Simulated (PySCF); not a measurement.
An unknown is described by computed data only.

Elements present: C, Ge, H, S and Si. Monoisotopic mass: 153.9328 u.

| Item | Value |
| --- | --- |
| UV, first state | lowest singlet excitation: 5.96 eV (208 nm, f = 0.014) [TDDFT CAM-B3LYP/def2-SVPD] |
| UV, strongest line | among the 10 lowest singlet transitions: S8 at 7.99 eV (155 nm, f = 0.093) [TDDFT CAM-B3LYP/def2-SVPD] |
| NMR, other nuclei | isotropic shieldings of nuclei other than C and H, by class: 382 (1 Si), 702 (1 S), 1559 (1 Ge) ppm [GIAO KT3/pcSseg-2] |
| 13C NMR | chemical shifts (computed TMS as zero) by class: -0.3 (1 C) ppm [GIAO KT3/pcSseg-2] |
| 1H NMR | chemical shifts (computed TMS as zero) by class: 4.72 (2 H), 3.81 (3 H), 0.29 (2 H), 0.09 (1 H) ppm [GIAO KT3/pcSseg-2] |
| Rotational structure | rotational constants A, B, C: 12.998, 0.735, 0.714 GHz [PBE0-D3(BJ)/def2-SVP] |

Gas-phase values; electronic properties from PySCF, density fitting. Levels stand in brackets. Isolated species at its PBE0-D3(BJ)/def2-SVP geometry (one conformer only). Relativistic effects, spin–orbit coupling among them, are left out although an element past zinc is present. NMR classes are plain means over equivalent atoms (diastereotopic ones count apart unless rotation or inversion swaps them), as if these changed places fast.

Problem. Which formula fits the mass and the elements?

Solution. CH8GeSSi (calculated 153.9328). No other formula that holds each of these elements comes within 0.0003 u with a fitting electron parity and a possible valence count.

Problem. Propose a structure and show how it fits.

Solution. Numbering: `[SH:1][SiH2:2][CH2:3][GeH3:4]`. The one carbon: sp3 carbon bound to silicon [C3] (-0.3 ppm). Hydrogen classes from least to most shielded: 2 H on an SiH2 silicon, Si2 (4.72 ppm), 3 H on a germanium bonded to C and 3 H, Ge4 (3.81 ppm), 2 H on an sp3 carbon bound to silicon, C3 (0.29 ppm), 1 H on a sulfur bonded to Si and H, S1 (0.09 ppm). The other shieldings belong to: 382 ppm, SiH2 silicon [Si2]; 702 ppm, sulfur bonded to Si and H [S1]; 1559 ppm, germanium bonded to C and 3 H [Ge4]. By its constants the optimised geometry is an asymmetric top. Structure: `S[SiH2][CH2][GeH3]`. The assignments are read from this structure; whether some other isomer fits the data as well wasn't checked. NMR values of atoms bound to Ge lack the spin–orbit term that these neighbours bring.

Shape of the structure used: `[SH:1][SiH2:2][CH2:3][GeH3:4]`: S1–Si2–C3–Ge4 -173°, H–S1–Si2–C3 -64°.

Wall times with 12 atoms in the input: PBE0-D3(BJ)/def2-SVP geometry optimisation, 86 s; KT3/pcSseg-2 NMR shielding, 88 s; TDDFT CAM-B3LYP/def2-SVPD, 99 s. They ran on one thread of Arm Neoverse N1. This isn't a like-for-like benchmark. The hosts were shared with other jobs.
